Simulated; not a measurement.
Cf+, 97 electrons, occupied as [Rn] 5f8 6d2 7s1 (not the ground configuration).

All-electron calculation, scalar-relativistic Kohn-Sham, LDA (Slater exchange, Perdew-Wang correlation), spin-polarised, spherical densities, finite nucleus; open shells are filled with parallel spins first (spin-orbit coupling, left out, can overturn this in heavy ions); Fermi nuclear charge, rms radius 5.84 fm (estimated from 0.836 A^(1/3) + 0.57 fm). Program: a radial shooting solver on a logarithmic mesh with Libxc functionals.

Energy parts (Ry):
| part | energy |
|---|---|
| total | -65793.1409 |
| kinetic | 79501.8318 |
| electron-nucleus | -168435.9191 |
| Hartree | 24168.2365 |
| exchange-correlation | -1027.2902 |

Orbitals (lengths in bohr, moments of r in powers of bohr; <r^-3> diverges for s and p1/2; r(max) is where P^2 peaks):
orbital,occ.,eigenvalue (Ry),<1/r>,<r^4>,r(max),<r^-3>
1s up,1,-9952.073,137.9,1.392e-07,0.007219,-
1s down,1,-9952.072,137.9,1.392e-07,0.007219,-
2s up,1,-1908.548,32.56,0.00001844,0.04373,-
2s down,1,-1908.542,32.56,0.00001844,0.04373,-
2p up,3,-1549.381,26.20,0.00001796,0.03807,62400
2p down,3,-1549.375,26.20,0.00001796,0.03807,62400
3s up,1,-492.4637,11.93,0.0006487,0.1243,-
3s down,1,-492.4022,11.93,0.0006486,0.1243,-
3p up,3,-394.2046,10.16,0.0008132,0.1287,15520
3p down,3,-394.1403,10.16,0.0008131,0.1287,15520
3d up,5,-316.8247,9.353,0.0006334,0.1055,1622
3d down,5,-316.7714,9.354,0.0006333,0.1055,1622
4s up,1,-130.8361,5.228,0.01269,0.2758,-
4s down,1,-130.7892,5.227,0.01269,0.2759,-
4p up,3,-98.80533,4.518,0.01823,0.2979,4221
4p down,3,-98.76141,4.518,0.01821,0.2980,4220
4d up,5,-69.37562,4.079,0.02247,0.3004,407.2
4d down,5,-69.32709,4.079,0.02243,0.3004,407.2
4f up,7,-39.22314,3.741,0.02340,0.2574,93.40
4f down,7,-39.15699,3.742,0.02331,0.2574,93.41
5s up,1,-30.88333,2.411,0.2100,0.5634,-
5s down,1,-30.68667,2.418,0.2085,0.5627,-
5p up,3,-20.64629,2.059,0.3526,0.6295,1078
5p down,3,-20.40589,2.065,0.3499,0.6284,1085
5d up,5,-10.65188,1.729,0.6768,0.7034,87.18
5d down,5,-10.37832,1.734,0.6737,0.7017,87.84
6s up,1,-5.26447,1.043,4.716,1.173,-
6s down,1,-5.00515,1.037,4.824,1.176,-
6p up,3,-2.76542,0.8173,12.05,1.410,178.4
6p down,3,-2.54591,0.8088,12.53,1.417,173.3
5f up,7,-1.51901,1.204,4.276,0.8591,10.81
5f down,1,-1.24129,1.196,4.713,0.8576,10.70
7s up,1,-0.85996,0.3835,207.3,2.891,-
6d up,2,-0.72619,0.4990,100.1,2.031,6.379
7s down,0,-0.72211,0.3671,258.6,2.962,-
6d down,0,-0.56424,0.4778,134.7,2.065,5.739

The highest occupied level is 6d up at -9.880 eV. The electron density at the nucleus is 1.144e+07 e/bohr^3 (large components only). The spin density at the nucleus is 311.7 e/bohr^3 (1s 0.9, 2s -5.7, 3s -21.5, 4s 15.7, 5s -79.5, 6s 47.0, 7s 354.8). The density falls to 0.001 e/bohr^3 at r = 4.56 bohr.

Run time: the calculation behind this needed 0.46 s (wall time) on one thread (processor not recorded).
